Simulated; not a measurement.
Reactions of C2H8FNSi (`NCC[SiH2]F`).

Isolated molecules relaxed with PBE0-D4/def2-TZVP; ΔE leaves out vibrations. CCSD(T)/CBS adds triple-zeta CCSD(T) − MP2 to the extrapolated MP2 energy (def2 sets, frozen cores). This one scheme is used for every species. DFT in def2-TZVPP. B3LYP here is the variant with VWN-RPA as its local correlation; programs differ in this. For Ge outer-core shells are correlated without core-valence functions, which leaves a few kJ/mol of doubt a bond. Scalar relativity is left out up to krypton. Each species was taken in one conformer, which may not be the lowest.

| reaction | r2SCAN-D4 (kcal/mol) | B3LYP-D4 (kcal/mol) | B2PLYP (kcal/mol) |
| --- | --- | --- | --- |
| `NCC[SiH2]F` + H₂ → `C[SiH2]F` + CH₃NH₂ | -15.2 | -15.7 | -16.9 |
| `NCC[SiH2]F` + `O[SiH](F)F` → `F[SiH2]O[SiH](F)F` + `CCN` | -30.2 | -31.3 | -31.6 |
| `NCC[SiH2]F` + SiH₄ → `F[SiH2]CC[SiH3]` + NH₃ | -14.2 | -13.8 | -13.0 |
| `NCC[SiH2]F` + `F[SiH3]` → `F[SiH2]C[SiH2]F` + CH₃NH₂ | -13.8 | -12.8 | -12.8 |
| `NCC[SiH2]F` + `OCO` → `OCO[SiH2]F` + `CCN` | -25.7 | -26.2 | -26.6 |
| `NCC[SiH2]F` + `NCN` → `NCNCN` + `C[SiH2]F` | -0.5 | -0.1 | -0.3 |
| `NCC[SiH2]F` + H₂S → `NCCS` + `F[SiH3]` | 11.4 | 10.7 | 10.6 |
| `NCC[SiH2]F` + H₂O → `NCCO` + `F[SiH3]` | 19.4 | 18.4 | 18.1 |
| `NCC[SiH2]F` + `C[NH][GeH3]` → `C[N]([GeH3])[SiH2]F` + `CCN` | -19.9 | -20.6 | -20.5 |
| `NCC[SiH2]F` + `N=C=O` → `O=C=N[SiH2]F` + `CCN` | -24.3 | -25.2 | -26.0 |

(1) Give the CCSD(T)/CBS values in the same order. (An estimate is asked.)

Largest T1 diagnostic: 0.018, for `N=C=O`.

Answers

(1) Computed: -14.8, -30.6, -14.5, -12.9, -25.5, 0.6, 10.9, 20.4, -20.7, -24.5 kcal/mol.

Wall-clock times of runs on species here (2 to 14 atoms): PBE0-D4/def2-TZVPP single point (24 runs), 0.05 to 11 s each on 2 to 4 threads, plus one NVIDIA H100 GPU for one of the runs; PBE0-D4/def2-TZVP vibrational analysis (22 runs), 0.15 s to 4.9 min each on 2 to 4 threads, plus one NVIDIA H100 GPU for one of the runs. They ran on various AMD EPYC and Arm Neoverse processors (where recorded). Some hosts and some GPUs were shared with other jobs. The program was a development build.
